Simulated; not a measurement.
The gradient vanishes at this geometry of H4OSi2 (point group Cs).

```xyz
7

Si     1.3470     0.0099    -0.0469
O      2.1708    -1.2854    -0.1931
Si    -1.0148    -0.0100     0.0351
H      2.0036     1.3644     0.0521
H     -1.5444     1.3814     0.1797
H     -1.5244    -0.6202    -1.2299
H     -1.4379    -0.8400     1.2031
```
Charge 0, spin multiplicity 1.

### Question
Is this stationary point a minimum or a saddle point for PBE/def2-TZVP, restricted? Give the evidence from the Hessian.

### Answer
First-order saddle, 44i cm⁻¹. Harmonic wavenumbers (cm⁻¹): 44i, 169, 358, 393, 492, 532 (the lowest ones). The lowest imaginary mode moves mainly H7, H6, H5, H4. Stepping along it and relaxing lowers the energy by 0.67 kJ/mol: the bonds are kept (that point against this one: another conformation, H–Si–Si–O torsions 0/121° against 60/180°), and the point group is then Cs (minimum). Another start of this set ends 65.4 kJ/mol lower than the final point (O1[SiH2][SiH2]1; C2v).
